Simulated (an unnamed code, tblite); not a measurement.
Cost and result up the ladder for Fe tetrafluorophthalocyanine (C₃₂H₁₂F₄FeN₈) (57 atoms). The state is a triplet with charge 0. Geometry: PBE-D4/def2-SVP.

```xyz
57

F    -1.436   -6.790   -3.607
C    -0.899   -5.591   -3.323
C     0.110   -5.096   -4.181
C     0.699   -3.854   -3.926
C     0.252   -3.136   -2.804
C    -0.758   -3.649   -1.960
C    -1.358   -4.892   -2.201
C    -0.967   -2.657   -0.913
N    -1.853   -2.820    0.056
C    -2.039   -1.918    1.005
N    -1.382   -0.703    1.156
C    -1.902   -0.090    2.289
N    -1.563    1.082    2.800
C    -0.632    1.847    2.251
N     0.116    1.580    1.110
C     0.966    2.659    0.912
N     1.851    2.822   -0.058
C     2.038    1.919   -1.007
N     1.381    0.704   -1.157
C     1.902    0.091   -2.290
N     1.563   -1.082   -2.800
C     0.632   -1.847   -2.253
N    -0.117   -1.578   -1.112
C     2.925    0.938   -2.887
C     3.731    0.767   -4.021
C     4.624    1.805   -4.304
F     5.426    1.701   -5.378
C     4.727    2.968   -3.507
C     3.914    3.122   -2.378
C     3.011    2.091   -2.077
C     0.756    3.651    1.959
C     1.355    4.894    2.200
C     0.896    5.592    3.322
F     1.432    6.791    3.606
C    -0.113    5.097    4.181
C    -0.700    3.853    3.925
C    -0.253    3.136    2.803
C    -2.925   -0.938    2.887
C    -3.728   -0.769    4.023
C    -4.620   -1.807    4.307
F    -5.419   -1.706    5.384
C    -4.723   -2.970    3.509
C    -3.913   -3.122    2.378
C    -3.011   -2.091    2.076
H     0.411   -5.712   -5.041
H     1.486   -3.445   -4.575
H    -2.144   -5.301   -1.552
H     3.669   -0.128   -4.655
H     5.456    3.737   -3.800
H     3.976    4.017   -1.742
H     2.140    5.304    1.551
H    -0.414    5.711    5.041
H    -1.486    3.443    4.575
H    -3.666    0.126    4.658
H    -5.451   -3.739    3.804
H    -3.974   -4.017    1.743
Fe    0.000    0.001   -0.001
```

The unnamed code on 4 threads of AMD EPYC 7R13 on a shared host and a share (37 GiB) of an NVIDIA H100 80GB HBM3; xTB runs through tblite. Times are rough, summed over both states, and most runs start from the orbitals of an earlier one. PBE0-D4/def2-SVP serves as the yardstick here, not as an exact answer. The other state is a quintet at its own geometry.

The xTB rows come from tblite. Single mean-field runs in def2-SVP are fitted with def2-universal-jkfit. HOMO above LUMO, or a gap near zero within one spin, warns that the state may not be the lowest or that an electron is smeared out.

Run but left out: HF/STO-3G, HF/def2-SVP, ωB97X-V/def2-SVP, MP2/def2-SVP (triplet: ⟨S²⟩ 2.39 to 9.07, where a pure state has 2.00).

xTB has no spin-polarisation term.

```json
{"level": "GFN2-xTB", "functions": "197", "wall time": "–", "quintet − triplet (eV)": "1.34", "difference from PBE0-D4/def2-SVP (eV)": "0.14", "remarks": "–"}
{"level": "GFN1-xTB", "functions": "209", "wall time": "–", "quintet − triplet (eV)": "1.41", "difference from PBE0-D4/def2-SVP (eV)": "0.22", "remarks": "–"}
{"level": "PBE-D4/def2-SVP", "functions": "707", "wall time": "33 s", "quintet − triplet (eV)": "1.16", "difference from PBE0-D4/def2-SVP (eV)": "-0.03", "remarks": "gap within one spin near zero (quintet)"}
{"level": "PBE0-D4/def2-SVP", "functions": "707", "wall time": "47 s", "quintet − triplet (eV)": "1.20", "difference from PBE0-D4/def2-SVP (eV)": "0.00", "remarks": "–"}
{"level": "r2SCAN-D4/def2-SVP (with forces)", "functions": "707", "wall time": "56 s", "quintet − triplet (eV)": "1.13", "difference from PBE0-D4/def2-SVP (eV)": "-0.06", "remarks": "–"}
{"level": "B97M-V/def2-SVP", "functions": "707", "wall time": "2.4 min", "quintet − triplet (eV)": "1.24", "difference from PBE0-D4/def2-SVP (eV)": "0.04", "remarks": "–"}
```
